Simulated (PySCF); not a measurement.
## Electron correlation in Po⁷³⁺ (polonium, charge +73)

[Ne] 3s1, 2S determinant. Computed with PySCF 2.14 in an uncontracted even-tempered set (17 s from 24 bohr⁻², ratio 2.5; 12 p from 31 bohr⁻², ratio 2.5; 4 d from 110 bohr⁻², ratio 2.7; 4 f from 170 bohr⁻², ratio 2.7), with the spin-free X2C one-electron Hamiltonian (Gaussian nucleus). Frozen: 1s2; 9 electrons correlated; the 17 highest virtual orbitals of each spin left out.

| level | correlation energy (mhartree) |
| --- | --- |
| CCSD | -371.32 |
| (T) | -0.05 |
| CCSD(T) | -371.37 |

Diagnostics: T1 = 2.8e-05, D1 = 0.0001, largest double amplitude 0.001.

Cost of the coupled-cluster step: of the order of 40 core-seconds, for 9 correlated electrons.

Iterations:

```
CC2 = 0
CCSD nocc = (np.int64(5), np.int64(4)), nmo = (83, 83)
frozen orbitals [[0, 84, 85, 86, 87, 88, 89, 90, 91, 92, 93, 94, 95, 96, 97, 98, 99, 100], [0, 84, 85, 86, 87, 88, 89, 90, 91, 92, 93, 94, 95, 96, 97, 98, 99, 100]]
max_cycle = 100
direct = 0
conv_tol = 1e-08
conv_tol_normt = 1e-06
diis_space = 8
diis_start_cycle = 0
Init t2, MP2 energy = -0.370611943807984
Init E_corr(UCCSD) = -0.370611943807984
cycle = 1  E_corr(UCCSD) = -0.371296163544063  dE = -0.000684219736  norm(t1,t2) = 0.000162119
cycle = 2  E_corr(UCCSD) = -0.371318664335458  dE = -2.25007914e-05  norm(t1,t2) = 4.06723e-06
cycle = 3  E_corr(UCCSD) = -0.371318949632552  dE = -2.85297094e-07  norm(t1,t2) = 1.34362e-07
cycle = 4  E_corr(UCCSD) = -0.371318949556884  dE = 7.56673058e-11  norm(t1,t2) = 5.57676e-10
UCCSD converged
E(UCCSD) = -15050.92316877953  E_corr = -0.3713189495568844
UCCSD(T) correction = -4.50245114644143e-05
```

At this charge the one-electron X2C treatment keeps the bare 1/r₁₂, with no two-electron picture change or Breit term. The effect here is smaller than on the frozen 1s shell; and a scalar Hamiltonian misses the large spin-orbit splitting of the p shells.
